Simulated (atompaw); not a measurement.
**Pseudopotential generation for platinum: PAW (atompaw), PBE, scalar-relativistic.**

* Element: platinum
* Generator: atompaw 4.2.0.5
* Type: PAW
* Functional: PBE
* Relativity: scalar-relativistic
* Frozen core: [Kr] 4d10 4f14
* Valence charge: 18
* Reference configuration: 5s2 5p6 5d9 6s0 6p0 (charge +1)
* Partial waves: 5s (bound): rc 1.70 bohr; 6s (bound, empty): rc 2.00 bohr; 5p (bound): rc 1.50 bohr; 6p (bound, empty): rc 2.00 bohr; 5d (bound): rc 2.00 bohr; 5d channel at 1 Ry: rc 2.00 bohr
* Local potential: bessel scheme, radius 1.50 bohr
* Core correction: smooth core density matched at 1.45 bohr
* Augmentation charge: gaussian compensation charge, radius 1.55 bohr; PAW radius 2.00 bohr; waves and projectors: custom polynom gramschmidtortho

All-electron outer shells of the reference configuration (PBE, scalar-relativistic, ld1.x):

```csv
shell,level (eV),outermost node (bohr),outermost maximum (bohr)
5s,-110.05,0.49,0.87
4f,-78.27,–,0.38
5p,-64.30,0.53,0.98
5d,-14.30,0.57,1.26
6s,-12.88,1.14,2.30
6p,-6.66,1.35,3.10
```

What the tests gave:

* Cutoffs needed: 45 Ry and 70 Ry (the cutoffs (Ry, on a coarse ladder) from which the occupation-weighted sum of valence levels, in a spherical-Bessel basis at the reference potential, stays within 10 and 1 mRy of its value at 400 Ry)
* Ghost test: no extra level below or beside the all-electron valence levels (s, p, d, f tested) (spherical-Bessel basis up to 400 Ry, 20 bohr box)
* Lowest eigenvalue of the overlap operator: 0.58 (p channel)
* Overlap eigenvalues printed by atompaw (projector basis): 0.0986, 0.531, 0.643, 6, 23.3, 4.83e+03
* Share of each valence orbital outside the PAW sphere: 5s 0 %, 6s 77 %, 5p 2 %, 6p 93 %, 5d 25 %

Generation and tests took about 18 s on one core of a shared server CPU.
